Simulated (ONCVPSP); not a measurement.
# LDA (Perdew-Zunger) ONCV dataset for bismuth (Bi), fully relativistic all-electron reference.

bismuth (Bi), optimised norm-conserving Vanderbilt (ONCV), made with ONCVPSP 4.0.1 (LDA (Perdew-Zunger), fully relativistic). Core [Xe] 4f14 5d10, reference 6s2 6p1 (charge +2). Waves: 6s: rc 1.65 bohr, ncon 5, nbas 10, qcut 4.4 1/bohr, 3 projectors, debl 0.4 Ha; 6p: rc 1.95 bohr, ncon 4, nbas 7, qcut 3.7 1/bohr, 1 projector; d scattering state at 0.33 Ha: rc 1.90 bohr, ncon 4, nbas 7, qcut 5.7 1/bohr, 1 projector. Local part: polynomial inside 1.25 bohr (lpopt 5, dvloc0 3 Ha). Core correction: Teter function, fcfact 3.25, rcfact 1.6.

Open shells are filled in proportion to 2j + 1.

Problem. Is a potential produced?

Solution. No. ONCVPSP 4.0.1 stopped with "ERROR pspot: first pseudo wave function has node, program will stop": the optimised pseudo-wave of the first projector has a node, so the radial equation cannot be inverted for a potential. It happened in the s channel.

Time and hardware: the ONCVPSP run behind this lasted 0.28 s of wall time on one thread (processor not recorded).
